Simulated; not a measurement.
Reaction (substitution at a C–S bond): `CCS[SiH3]` + `O=CO` → `CCOC=O` + `[SiH3]S`

Calculated with an electronic-structure code (gas phase, PBE0-D4/def2-TZVP geometries, no zero-point term in ΔE). CCSD(T)/CBS adds triple-zeta CCSD(T) − MP2 to the extrapolated MP2 energy (def2 sets, frozen cores). This one scheme is used for every species. Functionals use def2-TZVPP. B3LYP here is the variant with VWN-RPA as its local correlation; programs differ in this. One conformer a species, not always the lowest.

```tsv
level	ΔE (kJ/mol)	difference from CCSD(T)/CBS
PBE-D4	24.0	2.6
r2SCAN-D4	18.7	-2.7
PBE0-D4	23.6	2.2
B3LYP-D4	18.6	-2.8
ωB97X-V	16.3	-5.1
ωB97M-V	19.2	-2.2
B2PLYP	17.6	-3.8
PBE	21.8	0.4
r2SCAN	18.1	-3.3
PBE0	21.5	0.1
B3LYP	14.7	-6.7
HF/def2-TZVPP	9.2	-12.2
MP2/def2-TZVPP	25.4	4.0
SCS-MP2/def2-TZVPP	20.6	-0.8
CCSD/def2-TZVPP	16.4	-5.0
CCSD(T)/def2-TZVPP	17.7	-3.7
HF/def2-QZVPP	8.9	-12.5
MP2/def2-QZVPP	27.4	6.0
SCS-MP2/def2-QZVPP	22.8	1.4
HF/CBS(def2)	8.9	-12.5
MP2/CBS(def2)	29.1	7.7
CCSD/CBS(def2)	20.1	-1.3
CCSD(T)/CBS	21.4	0
```

Largest T1 diagnostic among the species: 0.016.

The D4 term adds +3.9 kJ/mol with B3LYP and +2.0 kJ/mol with PBE0; it sums over pairs of atoms, weighted by their polarisabilities, and B3LYP, whose exchange is more repulsive, gets the larger term. In def2-TZVPP, CCSD(T) changes the Hartree–Fock value by +8.5 kJ/mol (the triples alone add +1.3 kJ/mol) and MP2 changes it by +16.1 kJ/mol.

CCSD(T)/CBS has its own doubt, a few kJ/mol and more with outer-core shells, so smaller differences from it don't rank the levels.

Wall-clock times of runs on species here (5 to 12 atoms): PBE-D4/def2-TZVPP single point (4 runs), 1.4 to 6 s each on 2 to 4 threads; CCSD(T)/def2-QZVPP single point (2 runs), 26 s to 8 min each on 2 threads, plus one NVIDIA H100 GPU for one of the runs. They ran on AMD EPYC or Arm Neoverse V2 (where recorded). Some hosts and some GPUs were shared, and the program was a development build.
